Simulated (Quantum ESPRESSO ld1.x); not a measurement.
Values are calculated unless marked as measured or tabulated.
Isoelectronic series with 59 electrons, all held in the configuration [Xe] 4f3 6s2, which need not be the ground one along the series. Level of theory: Dirac Kohn-Sham, PW91, spin-unpolarised, spherical densities, point nucleus; open shells are shared between the two j in proportion to 2j + 1 (ld1.x of Quantum ESPRESSO 7.5). Total energies (hartree) and mean radii <r> (bohr):

ion,E (hartree),4f7/2,4f5/2,6s1/2,5p3/2
Pr,-9243.77,1.224,1.194,4.491,1.796
Pm2+,-10027.13,0.8831,0.8753,3.270,1.594
Eu4+,-10848.11,0.7530,0.7473,2.694,1.430
Tb6+,-11707.10,0.6693,0.6645,2.331,1.301
Ho8+,-12604.61,0.6078,0.6035,2.072,1.197
Tm10+,-13541.26,0.5595,0.5554,1.873,1.109
Lu12+,-14517.73,0.5199,0.5160,1.714,1.035
Ta14+,-15534.75,0.4866,0.4828,1.583,0.9716
Re16+,-16593.15,0.4579,0.4542,1.472,0.9157
Ir18+,-17693.81,0.4330,0.4293,1.377,0.8664
Au20+,-18837.70,0.4109,0.4072,1.294,0.8224
Tl22+,-20025.89,0.3912,0.3876,1.220,0.7829
Bi24+,-21259.52,0.3735,0.3699,1.155,0.7472
At26+,-22539.86,0.3575,0.3538,1.096,0.7147
Fr28+,-23868.29,0.3429,0.3392,1.043,0.6849
Ac30+,-25246.34,0.3296,0.3259,0.9948,0.6576
Pa32+,-26675.68,0.3173,0.3135,0.9505,0.6324
Np34+,-28158.18,0.3060,0.3022,0.9098,0.6091
Am36+,-29695.89,0.2954,0.2916,0.8721,0.5875
Bk38+,-31291.12,0.2857,0.2818,0.8372,0.5673
Es40+,-32946.45,0.2766,0.2727,0.8046,0.5485

4f7/2 drops below 6s1/2 between Pr and Pm2+. 4f7/2 drops below 5p3/2 between Eu4+ and Tb6+. 4f5/2 drops below 6s1/2 between Pr and Pm2+. 4f5/2 drops below 5p3/2 between Pm2+ and Eu4+.

Run times: 21 timed runs behind this needed 0.77 to 1.8 s of wall time each (median 1.1 s), on one thread (processor not recorded).
